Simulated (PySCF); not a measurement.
NICS in rings of unrelated molecules.

NICS is the negative of the GIAO shielding at a point without a nucleus: at the ring centre (0) and 1 Å above and below it (1); zz is the component along the ring normal. Level: GIAO PBE0/pcSseg-1 (PySCF, non-relativistic, gas phase) on the GFN2-xTB geometries, one conformer each. Atom numbers follow the mapped SMILES.

Problem. Order these rings by mean NICS(1)zz, lowest (most negative) first (ppm).
A. ring P4–C6–C7–O8–C9–C10 in `[CH3:1]/[CH:2]=[CH:3]/[P:4]1(=[O:5])[CH2:6][CH2:7][O:8][CH2:9][CH2:10]1`
B. ring C4–C5–C6–C7–C8–C9 in `[CH3:1][P:2]1[CH2:3][c:4]2[cH:5][cH:6][cH:7][cH:8][c:9]2[CH2:10]1`
C. ring C2–C3–C4–P5–C7–C8 in `[CH3:1][C@@H:2]1[CH2:3][CH2:4][P@H:5](=[O:6])[CH2:7][C@@H:8]1[SiH3:9]`
D. ring C2–C3–C4–C5–C6–P10 in `[CH3:1][c:2]1[cH:3][cH:4][cH:5][c:6]([CH:7]2[CH2:8][CH2:9]2)[p:10]1`
E. ring C3–C4–P5–C8–C9 in `[CH2:1]=[CH:2][C:3]1=[CH:4][P@@:5]([CH3:6])(=[S:7])[CH:8]=[C:9]1[SiH3:10]`
F. ring C6–C7–N9–N10–N11 in `[SiH3:1][c:2]1[cH:3][cH:4][cH:5][c:6]2[c:7]([Cl:8])[n:9][n:10][n:11]12`

Solution. F (-38.0), B (-27.4), D (-24.0), E (-0.5), C (2.2), A (3.8).

```
                           SMILES                                                     ring  NICS(0)  NICS(1)  NICS(1)zz  HOMA  rms pucker (Å)  ring atoms with four or more neighbours
          [SiH3]c1cccc2c(Cl)nnn12      5-membered ring with 3 N; formal bonds all aromatic    -15.7    -15.1      -38.0  0.94            0.00                                        0
                   CP1Cc2ccccc2C1         6-membered carbocycle; formal bonds all aromatic     -8.3    -11.0      -27.4  1.00            0.00                                        0
                 Cc1cccc(C2CC2)p1        6-membered ring with P; formal bonds all aromatic     -7.1    -10.0      -24.0  0.90            0.00                                        0
    C=CC1=C[P@@](C)(=S)C=C1[SiH3]  5-membered ring with P; formal bonds 2 double, 3 single      0.4     -2.8       -0.5     –            0.04                                        1
C[C@@H]1CC[P@H](=O)C[C@@H]1[SiH3]          6-membered ring with P; formal bonds all single     -3.4     -2.7        2.2     –            0.24                                        6
               C/C=C/P1(=O)CCOCC1    6-membered ring with O and P; formal bonds all single     -1.3     -1.3        3.8     –            0.28                                        5
```

NICS(0) gives another order. The isotropic NICS(1) gives the same order. HOMA uses Krygowski's 1993 parameters; it is left out where a ring has a four-coordinate atom, a triple bond, no multiple bond or a kind of bond without parameters. NICS(1) and NICS(1)zz are means over the two faces.

Run times: 6 timed runs behind this (PBE0/pcSseg-1 NMR shielding; inputs of 17 to 24 atoms) took 55 s to 2.1 min of wall time each (median 70 s), on one thread of various Arm Neoverse and Intel Xeon processors (where recorded). Some hosts were shared with other jobs, which can slow a run.
